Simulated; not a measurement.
Input and output for `C[CH](C)[In]([OH])[CH](C)C`.

```yaml
crystal:
  periodic: [false, false, false]
  atoms:
    - {symbol: C, position_ang: [0.996594, 1.632592, -2.461663]}
    - {symbol: C, position_ang: [1.476171, 0.979768, -1.174922]}
    - {symbol: C, position_ang: [2.106102, 1.994071, -0.228783]}
    - {symbol: In, position_ang: [-0.140619, -0.116794, -0.207830]}
    - {symbol: O, position_ang: [-1.889701, 0.065408, -1.195899]}
    - {symbol: C, position_ang: [-0.605554, -1.379561, 1.493967]}
    - {symbol: C, position_ang: [-0.963681, -2.776665, 1.003215]}
    - {symbol: C, position_ang: [-1.750773, -0.761385, 2.284819]}
    - {symbol: H, position_ang: [1.819147, 2.157713, -2.964399]}
    - {symbol: H, position_ang: [0.591924, 0.906370, -3.171350]}
    - {symbol: H, position_ang: [0.215746, 2.375525, -2.271171]}
    - {symbol: H, position_ang: [2.228318, 0.221792, -1.420504]}
    - {symbol: H, position_ang: [1.389923, 2.761941, 0.080519]}
    - {symbol: H, position_ang: [2.502391, 1.529839, 0.678081]}
    - {symbol: H, position_ang: [2.937607, 2.518483, -0.717256]}
    - {symbol: H, position_ang: [-1.840276, 0.592826, -1.995360]}
    - {symbol: H, position_ang: [0.284676, -1.436987, 2.126945]}
    - {symbol: H, position_ang: [-0.132994, -3.267621, 0.487889]}
    - {symbol: H, position_ang: [-1.246487, -3.419845, 1.846966]}
    - {symbol: H, position_ang: [-1.814394, -2.753585, 0.316380]}
    - {symbol: H, position_ang: [-1.486998, 0.208813, 2.715298]}
    - {symbol: H, position_ang: [-2.635183, -0.615848, 1.658791]}
    - {symbol: H, position_ang: [-2.041930, -1.416868, 3.116256]}
basis:
  gaussian: {orbitals: def2-TZVP}
total_charge: 1
magnetization: {spin_polarized: true, initial_magnetization: 1}
hamiltonian: {xc: {name: B97M-V}}
```

```sh
$ dft run in.yaml --threads 4 --pin off --events-out ev --progress --plain --max-ram 66560MiB --backend cuda --devices 0, --max-vram 37GiB
```

Output, abridged:

```
Functional definition: B97M-V
2279 factors; their error is unknown
mean field evaluation 1: about -13645.4903 eV, gradient 9.1e1 eV
mean field evaluation 2: about -13502.4769 eV, gradient 1.7e2 eV
mean field evaluation 4: about -13682.0756 eV, gradient 1.2e1 eV
mean field evaluation 8: about -13682.9850 eV, gradient 5.8e-1 eV
mean field evaluation 16: about -13682.9231 eV, gradient 9.8e-3 eV
mean field -13682.92312048 eV, -502.8381500591 hartree, gradient 1.8e-5 eV, S^2 0.759420; 4 other end points of the search recorded, 0 dependent functions left out
reference -13682.92321969 eV, -502.8381537052 hartree; 40, 39 occupied and 317, 318 virtual orbitals, 2279 factors
Total energy: -13682.92321969 eV, -502.8381537052 hartree
```

Run time 9 s (4 threads of an AMD EPYC 7R13 on a shared host and a share of an NVIDIA H100 80 GB); peak host memory 1.3 GiB.
